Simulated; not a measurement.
`FC(Cl)[TeH]` + `[BH2][SbH][SiH3]` → `[BH2][SbH][TeH]` + `FC([SiH3])Cl`  (redistribution)

Isolated molecules relaxed with PBE0-D4/def2-TZVP; ΔE leaves out vibrations. CCSD(T)/CBS adds triple-zeta CCSD(T) − MP2 to the extrapolated MP2 energy (def2 sets, frozen cores). DFT in def2-TZVPP. B3LYP here is the variant with VWN-RPA as its local correlation; programs differ in this. def2 core potentials past Kr. For Sb, Te outer-core shells are correlated without core-valence functions, which leaves a few kJ/mol of doubt a bond.

| level | ΔE (kJ/mol) |
| --- | --- |
| BHLYP-D4 | -84.8 |
| B3LYP | -78.3 |
| CAM-B3LYP | -79.0 |
| CCSD/def2-SVP | -83.2 |
| MP2/def2-TZVPP | -71.0 |
| MP2/def2-QZVPP | -74.1 |
| HF/CBS(def2) | -95.7 |
| CCSD/CBS(def2) | -77.8 |

Q: What does CCSD(T)/CBS give? (Estimate.)

A: The calculation gave: -74.5 kJ/mol. The listed levels differ from it by -10.3, -3.8, -4.5, -8.7, 3.5, 0.4, -21.2, -3.3 kJ/mol.

Largest T1 diagnostic among the species: 0.015.

From r2SCAN to r2SCAN0 (25 % exact exchange), in def2-TZVPP and without D4, ΔE moves by −4.6 kJ/mol. At CCSD(T), def2-SVP lies −5.6 kJ/mol from the extrapolated value and def2-TZVPP +5.0 kJ/mol.

CCSD(T)/CBS has its own doubt, a few kJ/mol and more with outer-core shells, so smaller differences from it don't rank the levels.

Wall-clock times of runs on species here (6 to 9 atoms): PBE0-D4/def2-TZVPP single point (4 runs), 3.2 to 3.5 s each; CCSD(T)/def2-SVP single point (4 runs), 2.7 to 7 s each; PBE0-D4/def2-TZVP relaxation (4 runs), 21 to 38 s each; CCSD(T)/def2-TZVPP single point (4 runs), 62 s to 2.6 min each. They ran on 2 threads of various AMD EPYC and Arm Neoverse processors. The hosts were shared with other jobs. The program was a development build.
